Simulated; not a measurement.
Values are calculated unless marked as measured or tabulated.
All-electron atom: Ts in [Rn] 5f14 6d10 7s2 7p5 (a chosen configuration; the ground configuration is not known). Code: a radial shooting solver on a logarithmic mesh with Libxc functionals. Model: Dirac Kohn-Sham, exchange-only B88, spin-unpolarised, spherical densities, finite nucleus; open shells fill j = l - 1/2 first; Fermi nuclear charge, rms radius 6.13 fm (estimated from 0.836 A^(1/3) + 0.57 fm).

X-ray form factor f0, the Fourier transform of the density (f0(0) = 117):

sin(theta)/lambda (1/angstrom),f0 (electrons)
0.05,115.257
0.1,110.925
0.15,105.511
0.2,99.911
0.25,94.485
0.3,89.368
0.4,80.204
0.5,72.410
0.6,65.773
0.8,55.163
1,47.209
1.25,39.941
1.5,34.637
2,26.856

Run time: the run behind this took 0.28 s of wall time on one thread of Arm Neoverse N1. The host was shared with other jobs.
